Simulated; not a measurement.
Kr4+, configuration [Ar] 3d10 4s1 4p2 5s1 (not the ground configuration). All-electron calculation, Dirac Kohn-Sham, PBEsol, spin-unpolarised, spherical densities, finite nucleus; open shells fill j = l - 1/2 first; Fermi nuclear charge, rms radius 4.1884 fm. Program: a radial shooting solver on a logarithmic mesh with Libxc functionals.

Unscreened Slater integrals over Kohn-Sham orbitals (cm^-1). Large and small components are both included. Empty in this configuration: 4p3/2.

\begin{tabular}{lr}
integral & value \\ \hline
F0(5s1/2,5s1/2) & 65700 \\
F0(5s1/2,4p1/2) & 79755 \\
G1(5s1/2,4p1/2) & 8027.5 \\
F0(5s1/2,4s1/2) & 81056 \\
G0(5s1/2,4s1/2) & 5391.5 \\
F0(5s1/2,3d5/2) & 89362 \\
G2(5s1/2,3d5/2) & 3489.8 \\
F0(5s1/2,4p3/2) & 79542 \\
G1(5s1/2,4p3/2) & 8201.9 \\
F0(4p1/2,4p1/2) & 127870 \\
F0(4p1/2,4s1/2) & 133710 \\
G1(4p1/2,4s1/2) & 91269 \\
F0(4p1/2,3d5/2) & 164050 \\
G3(4p1/2,3d5/2) & 12742 \\
F0(4p1/2,4p3/2) & 126920 \\
G2(4p1/2,4p3/2) & 67501 \\
F0(4s1/2,4s1/2) & 140620 \\
F0(4s1/2,3d5/2) & 177740 \\
G2(4s1/2,3d5/2) & 16422 \\
F0(4s1/2,4p3/2) & 132590 \\
G1(4s1/2,4p3/2) & 89874 \\
F0(3d5/2,3d5/2) & 364030 \\
F2(3d5/2,3d5/2) & 175450 \\
F4(3d5/2,3d5/2) & 110620 \\
F0(3d5/2,4p3/2) & 161920 \\
F2(3d5/2,4p3/2) & 38025 \\
G1(3d5/2,4p3/2) & 13091 \\
G3(3d5/2,4p3/2) & 12339 \\
F0(4p3/2,4p3/2) & 126000 \\
F2(4p3/2,4p3/2) & 67079 \\
\end{tabular}

The run behind this took 0.07 s on one thread (processor not recorded).
